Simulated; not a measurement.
Abstraction of H: CH2F2 + GeH2(SiH2)(SiH3) → CHF2 + GeH2(SiH3)2

Species: CH2F2 (difluoromethane) `FCF`, singlet; GeH2(SiH2)(SiH3), doublet; CHF2 (difluoromethyl radical) `F[CH]F`, doublet; GeH2(SiH3)2, singlet. A radical takes H: the energy is the difference in strength between the C–H bond broken and the Si–H bond made.

Shapes, held fixed at every level: PBE0-D4/def2-TZVP. Flexible molecules stand in one conformer, not always the lowest. Programs: an electronic-structure code. The zero-point and thermal change to 298 K, harmonic and unscaled (PBE0-D4/def2-TZVP), is -10.9 kJ/mol.

Estimate ΔH(298 K) of this reaction.

The highest level, CCSD(T)/def2-TZVPP, gives ΔH(298 K) = +51.6 kJ/mol; the levels span +33.3 to +56.5. The column of differences is taken from that level and isn't an error. No measured value is set beside it here. Open shells run unrestricted. Relativity is left out for Ge. Outer-core shells of Ge are correlated in most correlated rows, in sets that cover them unevenly. Core time is wall time times threads, on shared x86 and Arm servers, and rough.

```csv
level,kind,ΔH(298 K) (kJ/mol),less CCSD(T)/def2-TZVPP,core time (sum over the molecules)
MP2/def2-TZVPP,perturbation theory,+56.5,+4.9,–
HF/def2-TZVPP,Hartree–Fock,+33.3,-18.3,–
r2SCAN-D4/def2-TZVPP,meta-GGA,+43.4,-8.2,47 s
PBE0-D4/def2-TZVPP,global hybrid,+49.3,-2.3,32 s
r2SCAN0-D4/def2-TZVPP,global hybrid,+43.8,-7.8,62 s
wB97M-V/def2-TZVPP,range-separated hybrid,+45.1,-6.5,1.9 min
CCSD(T)/def2-TZVPP,coupled cluster or CI,+51.6,0.0,21 min
```

Time and hardware: 24 timed runs behind this (inputs of 4 to 11 atoms) took 0.45 s to 4.4 min of wall time each (median 6.3 s), on 2 to 4 threads of Arm Neoverse V2 (where recorded). Of these: PBE0-D4/def2-TZVPP single point (4 runs), 0.45 to 4.2 s each; PBE0-D4/def2-TZVP vibrational analysis (4 runs), 7 s to 2.2 min each. The times give a sense of scale, and aren't a controlled comparison. Some hosts were shared with other jobs. The program was a development build.
